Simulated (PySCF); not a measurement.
MgO, SMILES [O]=[Mg]. Atoms are numbered in the order given.

```xyz
2

Mg     0.0000     0.0000    -0.6963
O      0.0000     0.0000     1.0444
```
Charge 0, spin multiplicity 1.

Coordinates come from a B3LYP-D3(BJ)/def2-TZVPD optimisation.

The numbers are results of PBE/def2-TZVPD (PySCF), not measurements.

Mulliken values depend strongly on the basis, most of all with diffuse functions as here. Atomic charges (e):

```csv
atom,meta-Löwdin,IAO,Mulliken
Mg1,1.18,1.32,0.71
O2,-1.18,-1.32,-0.71
```
